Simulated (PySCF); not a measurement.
C₂H₆O, charge +1, doublet, geometry from GFN2-xTB (a state made from the parent by changing its charge; the spin is typed, not shown lowest); MP2/6-31G run with PySCF.

Starting point, a job that works:

Input for PySCF:
```python
from pyscf import gto, scf, mp

mol = gto.Mole()
mol.atom = '''
    C    -1.19094099    0.21781448    0.23891101
    C     0.04803833   -0.35349676   -0.35038744
    O     1.25579202    0.08279295    0.05695778
    H    -2.07977452   -0.23626278   -0.19233691
    H    -1.24684479    1.30540147    0.09704701
    H    -1.22243436    0.08766083    1.32894051
    H     0.06353667   -1.47789509   -0.28739423
    H     0.03999364   -0.30342599   -1.47551328
    H     1.25660309    0.77627164    0.74245322
'''
mol.basis = '6-31g'
mol.charge = 1
mol.spin = 1
mol.verbose = 4
mol.build()

mf = scf.UHF(mol)
mf.kernel()

pt = mp.MP2(mf)
pt.kernel()
print('E(MP2) = %.10f' % pt.e_tot)
```

It converges to -153.93912 Eh.

Edit:
```diff
 mol.atom = '''
-    C    -1.19094099    0.21781448    0.23891101
-    C     0.04803833   -0.35349676   -0.35038744
-    O     1.25579202    0.08279295    0.05695778
-    H    -2.07977452   -0.23626278   -0.19233691
-    H    -1.24684479    1.30540147    0.09704701
-    H    -1.22243436    0.08766083    1.32894051
-    H     0.06353667   -1.47789509   -0.28739423
-    H     0.03999364   -0.30342599   -1.47551328
-    H     1.25660309    0.77627164    0.74245322
+C    -2.25055230    0.41160971    0.45147638
+C     0.09077929   -0.66801206   -0.66213630
+O     2.37310299    0.15645600    0.10763460
+H    -3.93020424   -0.44647195   -0.36346408
+H    -2.35619517    2.46685126    0.18339227
+H    -2.31006615    0.16565496    2.51133360
+H     0.12006691   -2.79281696   -0.54309638
+H     0.07557703   -0.57339202   -2.78831599
+H     2.37463569    1.46694080    1.40303325
 '''
```

Problem. What happens when this is run?

Solution. Coordinates in bohr were typed where the program reads ångström. The run doesn't converge: `SCF not converged.`.

Edit:
```diff
 mf = scf.UHF(mol)
+mf.max_cycle = 3
 mf.kernel()
```

Problem. What happens when this is run?

Solution. max_cycle is too small for the SCF. The run doesn't converge: `SCF not converged.`.

Edit:
```diff
-    H     1.25660309    0.77627164    0.74245322
+Hh     1.25660309    0.77627164    0.74245322
 '''
```

Problem. What happens when this is run?

Solution. The element symbol of atom 9 was typed as Hh. The program stops before any SCF cycle: `RuntimeError: Unsupported atom symbol HH`.

Edit:
```diff
 mol.charge = 1
-mol.spin = 1
+mol.spin = 2
 mol.build()
```

Problem. What does the program do after this edit?

Solution. spin was given the multiplicity 2S+1, but PySCF reads 2S. The program stops before any SCF cycle: `RuntimeError: Electron number 25 and spin 2 are not consistent`.
